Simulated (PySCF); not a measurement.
CH₃BCl₂S, singlet, at a GFN2-xTB geometry; M062X/6-31G, C-PCM(tetrahydrofuran) (PySCF).

Input for PySCF:
```python
from pyscf import gto, scf, dft, solvent

mol = gto.M(
    atom='''
B     0.016082    0.017057    0.389283
Cl   -0.307772   -0.347060    2.048249
Cl    1.148066    1.277998    0.012603
S    -0.824341   -0.915724   -0.889049
C    -0.169298   -0.183183   -2.430213
H    -0.419724    0.871507   -2.462515
H    -0.646479   -0.712607   -3.247214
H     0.906037   -0.319441   -2.465101
''',
    basis='6-31g',
    charge=0,
    spin=0,
    verbose=3,
)

mf = dft.RKS(mol)
mf.xc = 'm062x'
mf = mf.PCM()
mf.with_solvent.method = 'C-PCM'
mf.with_solvent.eps = 7.4257
mf.kernel()
mf.analyze()
```

**Question.** Write the output that PySCF gives for this input, abridged.

**Answer.** 
```
WARN: PCM is an experimental feature. It is still in testing.
Features and APIs may be changed in the future.

converged SCF energy = -1383.23950823752
**** MO energy ****
MO #1   energy= -102.66219289561   occ= 2
MO #2   energy= -102.659900521737  occ= 2
MO #3   energy= -89.9223199076408  occ= 2
MO #4   energy= -10.5778557803672  occ= 2
MO #5   energy= -9.83077497049761  occ= 2
MO #6   energy= -9.82887757835514  occ= 2
MO #7   energy= -8.29077746794572  occ= 2
MO #8   energy= -7.55149466566025  occ= 2
MO #9   energy= -7.54965630998016  occ= 2
MO #10  energy= -7.54613825923733  occ= 2
MO #11  energy= -7.54496831178717  occ= 2
MO #12  energy= -7.54411835742292  occ= 2
MO #13  energy= -7.54305602927982  occ= 2
MO #14  energy= -7.17586563821462  occ= 2
MO #15  energy= -6.20874735810323  occ= 2
MO #16  energy= -6.20502302355632  occ= 2
MO #17  energy= -6.20246786838555  occ= 2
MO #18  energy= -0.996363121257573 occ= 2
MO #19  energy= -0.948738639716826 occ= 2
MO #20  energy= -0.898596891381236 occ= 2
MO #21  energy= -0.753620291557163 occ= 2
MO #22  energy= -0.580208555245978 occ= 2
MO #23  energy= -0.530697498726196 occ= 2
MO #24  energy= -0.514472354147591 occ= 2
MO #25  energy= -0.512726565736107 occ= 2
MO #26  energy= -0.467936312557734 occ= 2
MO #27  energy= -0.461452519973987 occ= 2
MO #28  energy= -0.41528815095389  occ= 2
MO #29  energy= -0.402869767955331 occ= 2
MO #30  energy= -0.38870248474089  occ= 2
MO #31  energy= -0.375984601516802 occ= 2
MO #32  energy= -0.328753923948648 occ= 2
MO #33  energy= -0.0139186644874105 occ= 0
MO #34  energy= 0.0685264397523813 occ= 0
MO #35  energy= 0.107942882410955  occ= 0
MO #36  energy= 0.15925548140613   occ= 0
MO #37  energy= 0.169860319674956  occ= 0
MO #38  energy= 0.180012629636193  occ= 0
MO #39  energy= 0.204150712740064  occ= 0
MO #40  energy= 0.214892891452931  occ= 0
 ** Mulliken atomic charges  **
charge of    0B =     -0.07833
charge of    1Cl =     -0.03921
charge of    2Cl =     -0.04594
charge of    3S =      0.09743
charge of    4C =     -0.37759
charge of    5H =      0.14489
charge of    6H =      0.15391
charge of    7H =      0.14485
Dipole moment(X, Y, Z, Debye):  0.28702,  0.32494, -3.10104
```
